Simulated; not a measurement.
H4NSi, SMILES `[NH+][SiH3]` (charge 1, multiplicity 3).

Cartesian coordinates (Å):
SMILES: [NH+][SiH3]
```xyz
6

N      1.1514    -0.2019    -0.0103
Si    -0.6292     0.1103     0.0060
H      2.1623    -0.3789    -0.0206
H     -0.8454     0.3673     1.4477
H     -0.7058     1.2798    -0.8983
H     -1.1333    -1.1765    -0.5245
```
Charge +1, spin multiplicity 3.

Q: Give the CASSCF energy and the corrected energy for frozen-core SC-NEVPT2@CASSCF(2e,2o)/cc-pVTZ // PBE0-D3(BJ)/def2-TZVP.

A: 
```json
{
 "CASSCF energy": "-345.3995 Ha",
 "corrected_energy": "-345.6599 Ha"
}
```
